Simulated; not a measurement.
CH$_{6}$SeSi$_{2}$ (`C1[SiH2][Se][SiH2]1`). The species carries charge 0 and has multiplicity 1.

```xyz
10

C     0.055    0.657   -0.660
Si    1.017    0.358    0.929
Se   -0.119   -1.541    1.533
Si   -1.058   -0.845   -0.441
H    -0.490    1.602   -0.665
H     0.677    0.603   -1.555
H     0.871    1.441    1.937
H     2.466    0.101    0.723
H    -0.921   -1.863   -1.514
H    -2.498   -0.513   -0.287
```

Question: List the harmonic frequencies (cm⁻¹, unscaled) at PBE0-D4/def2-TZVP. (Best estimate.)

Answer: The calculation gave: 21, 299, 374, 430, 471, 488, 583, 628, 676, 684, 752, 753, 884, 952, 967, 970, 991, 1386, 2214, 2220, 2222, 2223, 3091, 3154.

Question: Is this a minimum?

Answer: Yes, all 24 modes are real.

Question: Give the ideal-gas thermochemistry at 298.15 K and 1 bar (rigid rotor, harmonic oscillator; point group C2v, symmetry number 2).

Answer: Zero-point energy 164.1 kJ/mol; H(298) − E = 182.9 kJ/mol; entropy 339.0 J/(mol·K), of which translation 171.6, rotation 109.1, vibration 58.3; G(298) − E = 81.8 kJ/mol. Modes under 100 cm⁻¹ are hindered rotations or soft bends, so the harmonic entropy is rough.

Question: Rotational constants (cm⁻¹)?

Answer: 0.1249, 0.08558, 0.05317.

Wall times of runs on this molecule (10 atoms): PBE0-D4/def2-TZVP relaxation, 18 s; PBE0-D4/def2-TZVP vibrational analysis, 2.2 min. They ran on 4 threads of AMD EPYC 7B13. The hosts were shared, and the program was a development build.
